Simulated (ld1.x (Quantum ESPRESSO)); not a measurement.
# PBEsol TM dataset for americium, scalar-relativistic all-electron reference.

* Element: Am (Z = 95)
* Generator: ld1.x (Quantum ESPRESSO) 7.5
* Type: norm-conserving Troullier–Martins (Kleinman–Bylander form)
* Functional: PBEsol
* Relativity: scalar-relativistic
* Frozen core: [Xe] 4f14 5d10
* Valence charge: 17
* Reference configuration: 5f7 6s2 6p6 6d0 7s1.5 7p0.5
* Partial waves: 6p (bound): rc 2.95 bohr; 6d (bound, empty): rc 2.85 bohr; 5f (bound): rc 1.00 bohr; 6s (bound): rc 1.55 bohr
* Local potential: the s channel
* Core correction: a·sin(br)/r model core inside 0.70 bohr

Occupied shells without a wave of their own: 7p, 7s. They enter only through the test configuration that unscreens the potential, and ld1.x also counts them in the model core charge.

Poles of the logarithmic derivatives, all-electron (AE) and pseudo (PS). s: poles at -3.8, 1.7 (AE) and -3.8, 1.6 (PS) Ry. p: poles at -1.6, 3.3 (AE) and -1.6, 2.9 (PS) Ry. d: poles at 0.7 (AE) and 0.7 (PS) Ry. f: poles at -0.2, 3.4 (AE) and -0.2, 3.4 (PS) Ry. Test radius 3.21 bohr.

- Cutoffs needed: 200 Ry and 230 Ry (the cutoffs (Ry, on a coarse ladder) from which the occupation-weighted sum of valence levels, in a spherical-Bessel basis at the reference potential, stays within 10 and 1 mRy of its value at 400 Ry)
- Ghost test: no extra level below or beside the all-electron valence levels (p, d, f, s tested) (spherical-Bessel basis up to 400 Ry, 20 bohr box)
- Largest excitation error: -871 meV (all-electron minus pseudo) for 5f7 6s2 6p6 6d0 7s0 7p0, out of 7 test configurations

ld1.x takes every shell without a wave as core, so the model core holds the 7p, 7s electrons as well and exchange and correlation see them twice. This cancels in the reference configuration, but the file is broken for other ones, and its errors say nothing about a proper core correction.

The run behind this took 2.2 s of wall time on one thread (processor not recorded).
